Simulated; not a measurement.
Problem. The mean radii <r> (bohr) of the occupied orbitals of an atom or ion are listed with their occupations. All-electron calculation, Dirac Kohn-Sham, PBEsol, spin-unpolarised, spherical densities, finite nucleus; Fermi nuclear charge, rms radius of each element as measured or else 0.836 A^(1/3) + 0.57 fm. Program: a radial shooting solver on a logarithmic mesh with Libxc functionals.

orbital      occ.      <r>
1s1/2           2  0.01017
2s1/2           2  0.04173
2p1/2           2  0.03253
2p3/2           4  0.04556
3s1/2           2   0.1103
3p1/2           2   0.1021
3p3/2           4   0.1253
3d3/2           4   0.1069
3d5/2           6   0.1133
4s1/2           2   0.2369
4p1/2           2   0.2324
4p3/2           4   0.2751
4d3/2           4   0.2667
4d5/2           6   0.2782
4f5/2           6   0.2577
4f7/2           8   0.2631
5s1/2           2   0.4706
5p1/2           2   0.4790
5p3/2           4   0.5640
5d3/2           4   0.5996
5d5/2           6   0.6258
6s1/2           2   0.9784
6p1/2           2    1.052
5f5/2           6   0.7450
5f7/2           8   0.7638
6p3/2           4    1.298
6d3/2         3.6    1.807
6d5/2         5.4    1.976
7p1/2    0.333333    3.414
7p3/2    0.666667    4.930

Name the element and its charge. Open shells, if any, are shared by 2j + 1.

Solution. Z = 110, darmstadtium, charge 0: Ds in [Rn] 5f14 6d9 7p1. The 1s radius gives Z: for a bare nucleus <r> = (2 gamma + 1)/(2Z) with gamma = sqrt(1 - (Z/c)^2), 0.009967 bohr for Z = 110, and screening makes it slightly larger (0.01017 here). The occupations add up to 110, and the charge is Z minus that.

The run behind this needed 0.23 s on one thread of Intel Xeon Platinum 8375C. The host was shared with other jobs.
